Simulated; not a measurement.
Consider the hydrogenolysis of a C–Si bond: `CC(C)(C)C[SiH3]` + H₂ → `CC(C)(C)C` + SiH₄.

Program: an electronic-structure code. Geometries: PBE0-D4/def2-TZVP. ΔE: electronic, gas phase. CCSD(T)/CBS adds triple-zeta CCSD(T) − MP2 to the extrapolated MP2 energy (def2 sets, frozen cores). This one scheme is used for every species. Functionals use def2-TZVPP.

| level | ΔE (eV) |
| --- | --- |
| revPBE-D4 | -0.26 |
| CAM-B3LYP-D4 | -0.42 |
| CCSD(T)/def2-TZVPP | -0.38 |
| MP2/CBS(def2) | -0.27 |

Problem. What does CCSD(T)/CBS give? (Estimate.)

Solution. The calculation gave: -0.34 eV. The listed levels differ from it by 0.08, -0.08, -0.04, 0.07 eV.

Largest T1 diagnostic among the species: 0.011.

In def2-TZVPP, CCSD(T) changes the Hartree–Fock value by +0.33 eV (the triples alone add +0.06 eV) and MP2 changes it by +0.39 eV. The D4 term adds +0.17 eV with B3LYP and +0.10 eV with PBE0; it sums over pairs of atoms, weighted by their polarisabilities, and B3LYP, whose exchange is more repulsive, gets the larger term. At CCSD(T), def2-SVP lies −0.15 eV from the extrapolated value and def2-TZVPP −0.04 eV.

B3LYP here is the variant with VWN-RPA as its local correlation; programs differ in this.

CCSD(T)/CBS has its own doubt, a few kJ/mol and more with outer-core shells, so smaller differences from it don't rank the levels.

Wall times of runs on species here (2 to 20 atoms): PBE0-D4/def2-TZVPP single point (4 runs), 0.05 to 15 s each on 2 threads, plus one NVIDIA H100 GPU for 2 of the runs; CCSD(T)/def2-TZVPP single point (4 runs), 0.1 to 32 s each on 2 threads, plus one NVIDIA H100 GPU for 2 of the runs. The processor was AMD EPYC 7R13 (where recorded). Some hosts and some GPUs were shared with other jobs. The program was a development build.
